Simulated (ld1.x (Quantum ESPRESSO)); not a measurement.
## Building the PAW potential for F (Z = 9) (BLYP, non-relativistic).

* Element: F (Z = 9)
* Generator: ld1.x (Quantum ESPRESSO) 7.5
* Type: PAW
* Functional: BLYP
* Relativity: non-relativistic
* Frozen core: [He]
* Valence charge: 7
* Reference configuration: 2s1 2p6
* Partial waves: 2s (bound): rcut 0.75, rcutus 0.80 bohr; 2s channel at -1.7 Ry: rcut 0.75, rcutus 0.80 bohr; 2p (bound): rcut 1.40, rcutus 1.80 bohr; 2p channel at 0.25 Ry: rcut 1.40, rcutus 1.80 bohr; 3d channel at -0.05 Ry: rcut 1.55, rcutus 1.85 bohr; 3d channel at 2.2 Ry: rcut 1.55, rcutus 1.85 bohr
* Local potential: all-electron potential smoothed inside 0.95 bohr (lloc = -1)
* Core correction: Bessel-smoothed model core inside 0.80 bohr
* Augmentation charge: BESSEL, radius 0.75 bohr

All-electron outer shells of the reference configuration (BLYP, non-relativistic, ld1.x):

| shell | level (eV) | outermost node (bohr) | outermost maximum (bohr) |
| --- | --- | --- | --- |
| 2s | -30.16 | 0.24 | 0.76 |
| 2p | -11.54 | – | 0.71 |

What the tests gave:

```json
{"Cutoffs needed": "25 Ry and 45 Ry (the cutoffs (Ry, on a coarse ladder) from which the occupation-weighted sum of valence levels, in a spherical-Bessel basis at the reference potential, stays within 10 and 1 mRy of its value at 400 Ry)", "Ghost test": "no extra level below or beside the all-electron valence levels (s, p, d, f tested) (spherical-Bessel basis up to 400 Ry, 20 bohr box)", "Largest excitation error": "+1666 meV (all-electron minus pseudo) for 2s2 2p1, out of 7 test configurations", "Lowest eigenvalue of the overlap operator": "0.39 (p channel)"}
```

Generation and tests took about 1.7 s on one core of a shared server CPU.
